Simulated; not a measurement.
Results of a calculation; reference values are marked as such.
All-electron atom: neutral germanium in [Ar] 3d10 4s2 4p2.

Code: a radial shooting solver on a logarithmic mesh with Libxc functionals. Model: scalar-relativistic Kohn-Sham, PBEsol, spin-polarised, spherical densities, finite nucleus; open shells are filled with parallel spins first; Fermi nuclear charge, rms radius 4.0742 fm.

Energy parts (hartree):
| part | energy |
|---|---|
| total | -2097.30915 |
| kinetic | 2135.06112 |
| electron-nucleus | -5056.63079 |
| Hartree | 902.22947 |
| exchange-correlation | -77.96895 |

Orbitals (lengths in bohr, moments of r in powers of bohr; <r^-3> diverges for s and p1/2; r(90%) holds 90 % of the orbital's charge):
orbital,occ.,eigenvalue (hartree),<r^-3>,<r>,<1/r>,r(90%)
1s up,1,-402.4664,-,0.04703,32.36,0.0840
1s down,1,-402.4643,-,0.04703,32.36,0.0840
2s up,1,-50.36146,-,0.2102,7.101,0.325
2s down,1,-50.36079,-,0.2102,7.101,0.325
2p up,3,-44.02109,993.5,0.1838,6.964,0.300
2p down,3,-44.01947,993.5,0.1838,6.964,0.300
3s up,1,-6.17106,-,0.6248,2.282,0.935
3s down,1,-6.16889,-,0.6247,2.282,0.934
3p up,3,-4.23506,134.6,0.6476,2.129,0.996
3p down,3,-4.23241,134.6,0.6472,2.130,0.995
3d up,5,-1.07195,14.13,0.7392,1.777,1.26
3d down,5,-1.06634,14.21,0.7344,1.784,1.25
4s up,1,-0.44974,-,2.122,0.6172,3.21
4s down,1,-0.39516,-,2.105,0.6260,3.20
4p up,2,-0.16217,6.036,2.839,0.4585,4.44
4p down,0,-0.10515,5.964,2.932,0.4508,4.67

The highest occupied level is 4p up at -4.413 eV. Spin moment in Bohr magnetons: 2. Summed over all electrons, <r^2> = 40.65 bohr^2, which gives a Langevin (diamagnetic) susceptibility term of -32.2 x 10^-6 cm^3/mol. The electron density at the nucleus is 3.203e+04 e/bohr^3 (large components only). The spin density at the nucleus is -0.8385 e/bohr^3 (1s -0.0977, 2s 0.0455, 3s 0.0007, 4s -0.7871).

Run time: the run behind this needed 0.17 s of wall time on one thread (processor not recorded).
